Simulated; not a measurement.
Results of a calculation; reference values are marked as such.
Er, configuration [Xe] 4f12 6s2 (the NIST ground configuration). Code: a radial shooting solver on a logarithmic mesh with Libxc functionals. Model: Dirac Kohn-Sham, exchange-only B88, spin-unpolarised, spherical densities, point nucleus; open shells fill j = l - 1/2 first.

Radial electron density D(r) = 4 pi r^2 rho(r):

```
   r/bohr * D(r) (the largest magnitude, 122, reaches the edge; | marks zero)
 0.003787 |                *
 0.004444 |                   *
 0.005257 |                        *
 0.006169 |                            *
 0.007239 |                                *
 0.008564 |                                    *
  0.01005 |                                       *
  0.01179 |                                         *
  0.01395 |                                          *
  0.01637 |                                         *
  0.01937 |                                        *
  0.02273 |                                      *
  0.02667 |                                     *
  0.03155 |                                      *
  0.03702 |                                         *
   0.0438 |                                              *
  0.05139 |                                                   *
  0.06031 |                                                      *
  0.07135 |                                                     *
  0.08372 |                                                *
  0.09825 |                                           *
   0.1162 |                                         *
   0.1364 |                                            *
   0.1613 |                                                *
   0.1893 |                                                *
   0.2222 |                                         *
   0.2628 |                              *
   0.3084 |                       *
    0.362 |                      *
   0.4282 |                         *
   0.5025 |                          *
   0.5944 |                      *
   0.6975 |               *
   0.8186 |          *
   0.9683 |       *
    1.136 |     *
    1.344 |    *
    1.577 |  *
    1.851 | *
     2.19 |*
     2.57 |*
    3.016 *
    3.567 *
    4.186 *
    4.952 *
    5.811 *
    6.819 *
    8.067 *
    9.467 *
    11.11 *
    13.14 *
```

D(r) has 4 maxima, at r = 0.0141, 0.0628, 0.175, 0.475 bohr, and minima at 0.0273, 0.114, 0.337 bohr, inside which lie 2.02, 11.18, 29.56 electrons.

Run time: the run behind this took 0.56 s on one thread (processor not recorded).
